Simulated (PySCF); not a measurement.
C2H8BFO, neutral, multiplicity 1.

```xyz
13

B      0.1295     0.2504     0.0000
F      1.4480    -0.1702     0.0000
C     -0.3994     0.8240     1.3843
H     -0.0664     0.2315     2.2552
H      0.0106     1.8400     1.5249
H     -1.4970     0.9116     1.4216
C     -0.3994     0.8240    -1.3843
H     -0.0664     0.2315    -2.2552
H     -1.4970     0.9116    -1.4216
H      0.0106     1.8400    -1.5249
O     -0.6568    -1.4691     0.0000
H     -0.2635    -1.9106    -0.7696
H     -0.2635    -1.9106     0.7696
```
Charge 0, spin multiplicity 1.

The structure is a stationary point at B3LYP-D3(BJ)/def2-SVP. The structure was generated by enumeration; whether it is a known compound was not checked.

Method: PBE0/pcSseg-1 (PySCF). Non-relativistic, no solvent.

Computed absolute GIAO shielding of each atom: isotropic value and principal components (ppm):
```json
[
 {"atom": "B1", "σ(iso)": "71.5", "σ11": "39.6", "σ22": "87.2", "σ33": "87.7", "span": "48.1"},
 {"atom": "F2", "σ(iso)": "292.7", "σ11": "181.5", "σ22": "253.7", "σ33": "443.1", "span": "261.6"},
 {"atom": "C3", "σ(iso)": "179.0", "σ11": "172.5", "σ22": "173.9", "σ33": "190.6", "span": "18.1"},
 {"atom": "H4", "σ(iso)": "31.4", "σ11": "28.0", "σ22": "29.3", "σ33": "37.0", "span": "9.1"},
 {"atom": "H5", "σ(iso)": "31.1", "σ11": "27.6", "σ22": "28.6", "σ33": "37.1", "span": "9.5"},
 {"atom": "H6", "σ(iso)": "31.0", "σ11": "27.6", "σ22": "29.2", "σ33": "36.3", "span": "8.6"},
 {"atom": "C7", "σ(iso)": "179.0", "σ11": "172.5", "σ22": "173.9", "σ33": "190.6", "span": "18.1"},
 {"atom": "H8", "σ(iso)": "31.4", "σ11": "28.0", "σ22": "29.3", "σ33": "37.0", "span": "9.1"},
 {"atom": "H9", "σ(iso)": "31.0", "σ11": "27.6", "σ22": "29.2", "σ33": "36.3", "span": "8.6"},
 {"atom": "H10", "σ(iso)": "31.1", "σ11": "27.6", "σ22": "28.6", "σ33": "37.1", "span": "9.5"},
 {"atom": "O11", "σ(iso)": "252.2", "σ11": "226.9", "σ22": "241.3", "σ33": "288.4", "span": "61.5"},
 {"atom": "H12", "σ(iso)": "29.0", "σ11": "22.6", "σ22": "25.3", "σ33": "39.1", "span": "16.5"},
 {"atom": "H13", "σ(iso)": "29.0", "σ11": "22.6", "σ22": "25.3", "σ33": "39.1", "span": "16.5"}
]
```
